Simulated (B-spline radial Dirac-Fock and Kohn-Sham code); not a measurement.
## Binding energies of Po³¹⁺

System: polonium as Po³¹⁺, configuration [Kr] 4d10 4f7; nuclear rms radius 5.5628 fm (A = 209).

Calculated with an atomic code on a B-spline grid, using Dirac-Fock (average of configuration) total-energy differences with a finite nucleus, the Breit interaction including its frequency dependence, and self-energy and vacuum-polarisation corrections. No correlation. Energies are counted from the vacuum level.

All terms are in eV, carry their sign (relaxation lowers the binding energy) and add up to the binding energy; ⟨r⟩ is the mean radius of the orbital in the initial state.

```
subshell  −ε (Koopmans)  relaxation    Breit  self-energy  vacuum polarisation  binding energy  ⟨r⟩ (bohr)
       K        94808.0      -76.87  -350.82      -238.44                52.56         94194.5       0.016
      L1        18138.6      -38.59   -42.01       -36.79                 7.70         18028.9       0.065
      L2        17447.5      -43.68   -69.22        -1.79                 0.62         17333.4       0.053
      L3        14987.3      -39.23   -39.65        -3.18                -0.24         14905.0       0.062
      M1         5271.6      -15.26    -8.37        -8.66                 1.78          5241.1       0.167
      M2         4961.6      -16.43   -13.94        -0.64                 0.16          4930.7       0.158
      M3         4398.6      -14.43    -7.57        -0.84                -0.07          4375.7       0.174
      M4         3899.9      -17.24    -6.31         0.56                -0.08          3876.8       0.151
      M5         3782.1      -16.51    -4.24         0.25                -0.07          3761.5       0.156
      N1         2000.8       -3.08    -2.24        -2.41                 0.50          1993.6       0.359
      N2         1862.9       -3.19    -3.64        -0.17                 0.05          1856.0       0.357
      N3         1708.4       -2.59    -1.89        -0.23                -0.02          1703.7       0.385
      N4         1483.6       -2.80    -1.41         0.14                -0.02          1479.5       0.380
      N5         1453.1       -2.59    -0.87         0.06                -0.02          1449.7       0.389
    N6,7         1175.3       -3.03    -0.13         0.10                -0.01          1172.2       0.373
```

For the deepest level, K (1s), the Breit terms make up -0.372 % of the binding energy, QED -0.197 % and orbital relaxation -0.082 %.

Spin-orbit splittings: 2p 2428.5 eV, 3p 555.0 eV, 3d 115.3 eV, 4p 152.3 eV, 4d 29.77 eV.

Going to the tabulated ground configuration of the next ion removes an electron from N6,7 (4f), computed at 1172.2 eV. NIST lists 1180 ± 60 eV as the ionisation energy of this species (theoretical), +7.76 eV from the computed value, within the stated uncertainty.
